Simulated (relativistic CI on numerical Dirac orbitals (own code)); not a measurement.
## Electric-dipole transitions in Bk83+

Calculated at this level of theory: Dirac-Coulomb-Breit CI, orbitals from a KLI potential per configuration, a model potential for QED, unscaled Slater integrals (own radial code, finite nucleus).

CI space (outside the closed core [Ne]): 3s²3p², 3s²3p3d, 3s3p³, 3s²3d², 3p⁴, 3s3p²3d, 3p²3d², 3s3p3d², 3p³3d, 3s²3d4s, 3s²3d4p, 3s²3p4s, 3s3p3d4s, 3s²3p4p, 3p³4s, 3s3p3d4p, 3s²3p4d, 3p³4p, 3s²3p4f, 3s3p²4s, 3p²3d4s, 3p²3d4p, 3s3p²4p, 3s3p²4d, 3s3p²4f, 3s²4s², 3s²3p5s, 3s²4s4p, 3s²3p5p, 3s²3p5d, 3s²3p5f, 3s²4p², 3s²3p5g, 3s3p4s², 3s3p4s4p, 3s3p²5s. Levels of other configurations are missing.

```tsv
λ vac (Å)	Lower	Upper	A (s⁻¹)	gf	Branching (%)
2.2426	3s3p³ ³P°2 [4]	3s3p²4d ³D3 [345]	3.52e+14	1.86e+00	93.4
2.2457	3s²3p² ³P1 [2]	3s²3p4d ³P°2 [313]	2.64e+14	9.96e-01	87.0
2.2471	3s²3p² ¹D2 [3]	3s²3p4d ³F°3 [314]	3.66e+14	1.94e+00	99.6
2.3391	3s²3p3d ³F°2 [6]	3s²3p4f ³G3 [325]	7.34e+14	4.21e+00	91.6
2.3429	3s3p²3d ³D1 [8]	3s3p²4f ³F°2 [350]	6.82e+14	2.81e+00	84.2
2.3462	3s3p²3d ³D2 [9]	3s3p²4f ³F°3 [352]	7.48e+14	4.32e+00	92.7
2.3681	3s²3p3d ³D°1 [7]	3s²3p4f ³F2 [328]	4.69e+14	1.97e+00	59.7
2.4576	3s²3p3d ³F°3 [11]	3s²3p4f ³G4 [340]	7.50e+14	6.11e+00	99.4
2.4576	3s²3p3d ³P°2 [10]	3s²3p4f ³D3 [338]	6.83e+14	4.33e+00	92.2
2.4591	3s3p²3d ³D3 [12]	3s3p²4f ³F°4 [358]	7.63e+14	6.22e+00	99.5
2.4651	3s3p²3d ³D2 [13]	3s3p²4f ³F°3 [361]	7.34e+14	4.68e+00	95.5
7.1234	3s²3p² ³P0 [1]	3s²3p3d ³D°1 [7]	6.34e+13	1.45e+00	100.0
7.1384	3s²3p² ³P1 [2]	3s²3p3d ³P°1 [24]	5.41e+13	1.24e+00	93.7
7.1389	3s²3p3d ³P°2 [10]	3s²3d² ³P2 [76]	4.18e+13	1.60e+00	73.8
7.1438	3s3p²3d ³D2 [9]	3s3p3d² ³D°2 [73]	5.45e+13	2.09e+00	82.8
7.1627	3s3p³ ¹P°1 [5]	3s3p²3d ³D1 [44]	6.07e+13	1.40e+00	91.0
7.1663	3s²3p3d ³F°3 [11]	3s²3d² ¹G4 [75]	4.40e+13	3.05e+00	97.1
7.1765	3s²3p² ¹D2 [3]	3s3p³ ¹D°2 [25]	5.27e+13	2.04e+00	75.1
7.1807	3s3p²3d ³D3 [12]	3s3p3d² ³F°4 [97]	4.54e+13	3.16e+00	97.1
7.1868	3s3p³ ³P°2 [4]	3s3p²3d ³D2 [40]	3.83e+13	1.48e+00	77.9
7.1983	3s3p²3d ³D2 [13]	3s3p3d² ³G°3 [100]	3.53e+13	1.92e+00	81.0
7.2097	3s²3p3d ³F°3 [11]	3s²3d² ³F3 [74]	3.62e+13	1.98e+00	65.4
7.2198	3s3p²3d ³D3 [12]	3s3p3d² ⁵D°3 [95]	3.66e+13	2.00e+00	95.9
7.2571	3s²3p² ¹D2 [3]	3s²3p3d ³F°3 [22]	2.70e+13	1.49e+00	99.9
7.2610	3s3p³ ³P°2 [4]	3s3p²3d ³D3 [35]	2.28e+13	1.26e+00	75.6
7.3008	3s²3p3d ³D°1 [7]	3s²3d² ³F2 [46]	6.87e+13	2.74e+00	72.7
7.3800	3s3p²3d ³D2 [9]	3p³3d ³F°3 [64]	3.11e+13	1.78e+00	99.1
7.3825	3s²3p² ¹D2 [3]	3s3p³ ³P°1 [21]	3.31e+13	8.12e-01	79.8
7.3878	3s²3p3d ³F°2 [6]	3s3p²3d ³G3 [38]	2.74e+13	1.57e+00	83.1
7.4023	3s²3p3d ³F°3 [22]	3s3p²3d ³F3 [129]	4.25e+13	2.44e+00	56.5
```

Terms are leading LS components. Brackets give the number of a level in order of energy, since labels repeat. The list gives strong lines, with weight on those to low levels, without lines whose two gauges differ by over a factor of 2.5, among the lowest 400 of 1108 levels, so that lines to higher ones, which can be the strongest, are missing. Levels whose partners in the same complex of configurations lie outside the list can be far off, and so can their lines. Rates are taken at the computed energies, electric ones in the length gauge.

At this charge energies of transitions that change n are usually good to better than 1 %, and those within a shell (Δn = 0) to a few per cent.

LS names give the leading component of a level, which can be under half, so a name can repeat, a term be missing and a line seem to break the LS rules.

Timing: the run behind this took 4.4 s of wall time on one thread (processor not recorded).
